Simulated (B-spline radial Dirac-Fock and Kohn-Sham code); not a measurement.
The computed values come from a radial finite-basis atomic code: one-electron (LDA, Dirac) transition rates at Dirac-Fock energies. Free neutral atoms.

Task: Order these holes by fluorescence yield, smallest first.
A. Sr M4 (3d3/2)
B. Cs M5 (3d5/2)
C. Re M4 (3d3/2)
D. Hs L2 (2p1/2)
E. Rn L2 (2p1/2)

Result: A (0.000227), B (0.000422), C (0.0215), E (0.439), D (0.626).
